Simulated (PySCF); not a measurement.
Relativistic terms along the 2-electron series

Hartree-Fock calculated with PySCF 2.14 for the closed shells 1s1/2, each ion in its own even-tempered s, p basis with a Gaussian nucleus. DC is four-component Dirac-Coulomb; Gaunt and Breit enter at first order (for levels, after relaxing the spinors in their mean field); X2C-1e keeps the bare 1/r₁₂; QED is absent.

```
   ion  E(DC) (hartree)  DC − non-relativistic (hartree)  X2C-1e − DC (hartree)  Gaunt (hartree)  Breit (hartree)
 Al¹¹⁺         -161.341                          -0.3557                0.01355          0.02724          0.02724
 Cr²²⁺         -565.421                           -4.316                0.08807           0.1785           0.1785
 Br³³⁺        -1223.325                           -20.11                 0.2777           0.5665           0.5665
 Ag⁴⁵⁺        -2247.352                           -67.68                 0.6873            1.405            1.405
 Ce⁵⁶⁺        -3490.670                           -163.0                  1.333            2.705            2.705
 Tm⁶⁷⁺        -5059.351                           -341.7                  2.352            4.691            4.691
 Hg⁷⁸⁺        -7002.419                           -652.9                  3.924            7.578            7.578
 Cm⁹⁴⁺       -10658.941                            -1504                  7.884            14.03            14.03
Bh¹⁰⁵⁺       -13931.696                            -2552                  12.75            20.69            20.69
```

Problem. With what power of Z does each term grow between Z = 24 and Z = 107?

Solution. DC − non-relativistic: 4.27; X2C-1e − DC: 3.33; Gaunt: 3.18; Breit: 3.18. One-electron relativistic terms scale as Z⁴α² at low Z and faster as Zα grows; two-electron ones (picture change, Gaunt, Breit) as Z³α².

Time and hardware: 9 timed runs behind this needed 25 to 66 s of wall time each (median 38 s), on one thread of various AMD EPYC, Arm Neoverse and Intel Xeon processors. The hosts were shared with other jobs, which can slow a run.
